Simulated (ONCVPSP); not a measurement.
# Np (Z = 93) ONCV: all-electron and pseudo phase curves

- Element: neptunium
- Generator: ONCVPSP 4.0.1
- Type: optimised norm-conserving Vanderbilt (ONCV)
- Functional: LDA (Perdew-Wang 92)
- Relativity: fully relativistic
- Frozen core: [Xe] 4f14 5d10
- Valence charge: 15
- Reference configuration: 5f3.5 6s2 6p6 6d1.5 7s2
- Partial waves: 6s+7s: rc 2.70 bohr, ncon 4, nbas 8, qcut 3.7 1/bohr, 2 projectors; 6p: rc 2.15 bohr, ncon 4, nbas 8, qcut 5.5 1/bohr, 2 projectors, debl 2.2 Ha; 6d: rc 3.85 bohr, ncon 4, nbas 8, qcut 4.6 1/bohr, 2 projectors, debl 0.4 Ha; 5f: rc 1.95 bohr, ncon 4, nbas 8, qcut 8.7 1/bohr, 2 projectors, debl 1.6 Ha
- Local potential: polynomial inside 1.25 bohr (lpopt 5, dvloc0 1 Ha)
- Core correction: Teter function, fcfact 3, rcfact 1.35

Open shells are filled in proportion to 2j + 1.

The phase is arctan(r·R′/R) of the radial function R(r), unwrapped; energies in Ha, scanned from -3 to 5 Ha. A pole is an energy at which the radial function vanishes at the test radius. The pseudo phase is shifted by a multiple of π to meet the all-electron one at the reference energy, and phase errors are pseudo minus all-electron; the curves can meet again beyond the range given. Levels narrower than the energy grid can be missing from the lists of poles.

Problem. For each channel, where are the poles, and over which energies does the pseudopotential scatter like the atom?

Solution.

| channel | radius (bohr) | reference energy (Ha) | poles, all-electron | poles, pseudo | unbroken range about the reference energy with phases within 0.05 rad | phase error 1 Ha above the reference energy (rad) |
| --- | --- | --- | --- | --- | --- | --- |
| s | 2.74 | -0.17 | -1.83, 1.77 | -1.83, 1.70, 4.74 | below 2.5 | -0.003 |
| p3/2 | 2.19 | -0.84 | 0.07 | 0.07 | the whole range | -0.000 |
| p1/2 | 2.19 | -1.20 | -0.65 | -0.65, 2.61 | below 2.4 | -0.000 |
| d5/2 | 3.90 | -0.10 | 0.07, 1.62, 4.12 | 0.07, 1.59, 2.27, 4.33 | below 1.9 | -0.001 |
| d3/2 | 3.90 | -0.12 | 0.02, 1.55, 4.02 | 0.02, 1.55, 2.88, 4.31 | below 2.2 | -0.000 |
| f7/2 | 1.97 | -0.20 | 0.21 | 0.21 | the whole range | -0.000 |
| f5/2 | 1.97 | -0.24 | 0.15 | 0.15 | the whole range | -0.000 |

Note: ghosts flagged at negative energy: s at -97.5 eV; GHOST(+) flagged for p3/2 at 24.9 eV, d5/2 at 60.5 eV, p1/2 at 70.5 eV, d3/2 at 79.6 eV. A true bound ghost makes a file unfit for plane-wave use.

Phases in the p3/2 channel:

| E (Ha) | all-electron | pseudo |
| --- | --- | --- |
| -2.98 | 1.251 | 1.251 |
| -2.76 | 1.220 | 1.219 |
| -2.54 | 1.178 | 1.177 |
| -2.32 | 1.120 | 1.119 |
| -2.10 | 1.034 | 1.033 |
| -1.88 | 0.893 | 0.892 |
| -1.66 | 0.634 | 0.632 |
| -1.44 | 0.128 | 0.126 |
| -1.22 | -0.558 | -0.559 |
| -1.00 | -1.016 | -1.016 |
| -0.78 | -1.250 | -1.250 |
| -0.56 | -1.383 | -1.383 |
| -0.34 | -1.468 | -1.468 |
| -0.12 | -1.529 | -1.529 |
| 0.10 | -1.577 | -1.578 |
| 0.32 | -1.618 | -1.619 |
| 0.54 | -1.656 | -1.657 |
| 0.76 | -1.693 | -1.694 |
| 0.98 | -1.732 | -1.731 |
| 1.20 | -1.776 | -1.776 |
| 1.42 | -1.829 | -1.829 |
| 1.64 | -1.898 | -1.898 |
| 1.86 | -1.995 | -1.995 |
| 2.08 | -2.147 | -2.145 |
| 2.30 | -2.411 | -2.405 |
| 2.52 | -2.879 | -2.867 |
| 2.74 | -3.489 | -3.474 |
| 2.96 | -3.931 | -3.921 |
| 3.18 | -4.177 | -4.170 |
| 3.40 | -4.318 | -4.314 |
| 3.62 | -4.408 | -4.405 |
| 3.84 | -4.469 | -4.467 |
| 4.06 | -4.514 | -4.513 |
| 4.28 | -4.549 | -4.548 |
| 4.50 | -4.577 | -4.577 |
| 4.72 | -4.600 | -4.600 |
| 4.94 | -4.620 | -4.620 |

The phases are scanned on a grid, which can step over a narrow ghost, so a range of agreement may be shorter than given.

Run time: the ONCVPSP run behind this took 12 s (wall time) on one thread (processor not recorded).
